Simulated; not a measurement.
The darmstadtium anion Ds- inside a hard spherical wall (all orbitals vanish at R), configuration held at [Rn] 5f14 6d9 7s2 and not refilled when levels cross. All-electron calculation, scalar-relativistic Kohn-Sham, LDA (Slater exchange, VWN5 correlation), spin-polarised, spherical densities, point nucleus; open shells are filled with parallel spins first (spin-orbit coupling, left out, can overturn this in heavy ions). Program: a radial shooting solver on a logarithmic mesh with Libxc functionals. Eigenvalues in eV for spin up, with the zero of energy where the potential of the charges vanishes at infinity; a dash marks a level that is unbound or too diffuse for the functional's potential to be trusted. A positive occupied level is held by the wall or, in an anion where self-interaction has pushed it up, behind a barrier. The pressure on the wall is -dE/dV.

R (bohr)	E (hartree)	kinetic (hartree)	e(5f)	e(6p)	e(7s)	e(6d)	e(7p, empty)	e(7d, empty)	pressure (GPa)
20	-44780.2172	59283.648	-48.665	-45.925	-1.730	0.996	2.543	2.930	< 0.0001
15	-44780.2171	59283.648	-48.649	-45.909	-1.718	1.010	3.245	4.173	0.000288
12	-44780.2169	59283.649	-48.610	-45.870	-1.687	1.045	3.767	5.516	0.00321
10	-44780.2159	59283.655	-48.515	-45.776	-1.616	1.130	4.274	7.035	0.0236
4	-44779.5032	59287.218	-38.302	-36.231	7.594	9.855	21.480	42.050	148
2.5	-44771.7948	59319.189	-4.284	-6.741	58.258	44.208	98.311	150.33	6260
2	-44755.1290	59384.962	32.907	28.841	139.79	91.395	207.59	284.07	35300

Time and hardware: 7 timed runs behind this took 0.43 to 0.78 s of wall time each (median 0.58 s), on one thread (processor not recorded).
